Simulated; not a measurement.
All-electron atom: neutral moscovium in [Rn] 5f14 6d10 7s2 7p3 (a chosen configuration; the ground configuration is not known). All-electron calculation, scalar-relativistic Kohn-Sham, PBE, spin-polarised, spherical densities, point nucleus; open shells are filled with parallel spins first (spin-orbit coupling, left out, can overturn this in heavy ions). Program: a radial shooting solver on a logarithmic mesh with Libxc functionals.

Local quantities along the radius. ELF = 1/(1 + alpha^2) is the electron localisation function; alpha = (tau - tau_W)/tau_unif compares the Pauli kinetic energy density with that of the uniform gas (summed over spins). tau is taken from the large components.

| r (bohr) | ELF | alpha |
|---|---|---|
| 0.0008282 | 1.000 | 0.01380 |
| 0.0009719 | 1.000 | 0.01611 |
| 0.001141 | 1.000 | 0.01901 |
| 0.001349 | 0.999 | 0.02292 |
| 0.001583 | 0.999 | 0.02781 |
| 0.001858 | 0.999 | 0.03431 |
| 0.00218 | 0.998 | 0.04315 |
| 0.002559 | 0.997 | 0.05548 |
| 0.003003 | 0.995 | 0.07313 |
| 0.003524 | 0.990 | 0.09910 |
| 0.004135 | 0.981 | 0.1384 |
| 0.004853 | 0.962 | 0.1993 |
| 0.005695 | 0.920 | 0.2953 |
| 0.006683 | 0.834 | 0.4461 |
| 0.007842 | 0.688 | 0.6731 |
| 0.009277 | 0.504 | 0.9921 |
| 0.01089 | 0.374 | 1.293 |
| 0.01278 | 0.329 | 1.427 |
| 0.01499 | 0.373 | 1.298 |
| 0.01759 | 0.491 | 1.019 |
| 0.02065 | 0.632 | 0.7635 |
| 0.02423 | 0.729 | 0.6094 |
| 0.02843 | 0.759 | 0.5628 |
| 0.03337 | 0.715 | 0.6309 |
| 0.03916 | 0.583 | 0.8458 |
| 0.04595 | 0.415 | 1.187 |
| 0.05392 | 0.347 | 1.372 |
| 0.06328 | 0.433 | 1.145 |
| 0.07485 | 0.605 | 0.8082 |
| 0.08784 | 0.692 | 0.6676 |
| 0.1031 | 0.644 | 0.7436 |
| 0.121 | 0.465 | 1.073 |
| 0.142 | 0.342 | 1.386 |
| 0.1666 | 0.444 | 1.120 |
| 0.1955 | 0.635 | 0.7577 |
| 0.2294 | 0.699 | 0.6570 |
| 0.2692 | 0.589 | 0.8351 |
| 0.3159 | 0.354 | 1.350 |
| 0.3708 | 0.320 | 1.456 |
| 0.4351 | 0.536 | 0.9305 |
| 0.5106 | 0.649 | 0.7356 |
| 0.604 | 0.590 | 0.8335 |
| 0.7088 | 0.476 | 1.048 |
| 0.8318 | 0.434 | 1.141 |
| 0.9761 | 0.493 | 1.015 |
| 1.145 | 0.557 | 0.8916 |
| 1.344 | 0.560 | 0.8866 |
| 1.577 | 0.520 | 0.9603 |
| 1.851 | 0.479 | 1.044 |
| 2.172 | 0.465 | 1.073 |
| 2.549 | 0.497 | 1.006 |
| 2.992 | 0.563 | 0.8803 |
| 3.511 | 0.612 | 0.7957 |
| 4.153 | 0.593 | 0.8282 |
| 4.873 | 0.486 | 1.029 |
| 5.719 | 0.305 | 1.511 |
| 6.711 | 0.129 | 2.603 |
| 7.876 | 0.034 | 5.328 |
| 9.242 | 0.006 | 13.27 |
| 10.85 | 0.001 | 41.20 |

On this mesh the ELF has minima near r = 0.013, 0.054, 0.14, 0.37, 0.83, 2.2 bohr, which separate the shells, and maxima near 0.028 (0.76), 0.088 (0.69), 0.23 (0.70), 0.51 (0.65), 1.3 (0.56), 3.5 (0.61).

The calculation behind this took 0.43 s on one thread of Arm Neoverse V2. The host was shared with other jobs, which can slow a run.
